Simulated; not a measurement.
Q: Og, configuration [Rn] 5f14 6d10 7s2 7p6 (a chosen configuration; the ground configuration is not known). All-electron calculation, Dirac Kohn-Sham, revPBE, spin-unpolarised, spherical densities, point nucleus. Program: a radial shooting solver on a logarithmic mesh with Libxc functionals. Some entries of the table are withheld. Estimate them.

orbital  occ.  eigenvalue (eV)  r(max) (bohr)
1s1/2       2        -224871.1       0.004349
2s1/2       2        -47049.23        0.03057
2p1/2       2        -45553.19            (1)
2p3/2       4        -30592.70            (2)
3s1/2       2        -12757.40        0.08946
3p1/2       2        -12118.18        0.08116
3p3/2       4        -8459.155         0.1069
3d3/2       4        -7627.002        0.08039
3d5/2       6        -7058.122        0.08637
4s1/2       2        -3754.650            (3)
4p1/2       2        -3455.732         0.1940
4p3/2       4        -2394.059         0.2406
4d3/2       4        -1984.050         0.2266
4d5/2       6        -1826.464         0.2378
4f5/2       6              (4)         0.1929
4f7/2       8              (5)         0.1976
5s1/2       2        -1038.559         0.3948
5p1/2       2              (6)         0.3981
5p3/2       4              (7)         0.4834
5d3/2       4              (8)         0.4952
5d5/2       6              (9)         0.5175
6s1/2       2        -222.5963         0.7641
6p1/2       2        -171.7177         0.7967
5f5/2       6        -156.5143         0.5420
5f7/2       8        -146.7480         0.5534
6p3/2       4         -96.2111         0.9839
6d3/2       4         -38.9017          1.119
6d5/2       6         -31.9849          1.181
7s1/2       2             (10)          1.611
7p1/2       2         -14.6796          1.806
7p3/2       4          -5.3995          2.461

A: 
(1) 2p1/2 r(max) (bohr): 0.01908
(2) 2p3/2 r(max) (bohr): 0.03247
(3) 4s1/2 r(max) (bohr): 0.1992
(4) 4f5/2 eigenvalue (eV): -1290.898
(5) 4f7/2 eigenvalue (eV): -1243.744
(6) 5p1/2 eigenvalue (eV): -905.2499
(7) 5p3/2 eigenvalue (eV): -589.4063
(8) 5d3/2 eigenvalue (eV): -411.7637
(9) 5d5/2 eigenvalue (eV): -369.7407
(10) 7s1/2 eigenvalue (eV): -27.7365

The run behind this took 0.32 s of wall time on one thread (processor not recorded).
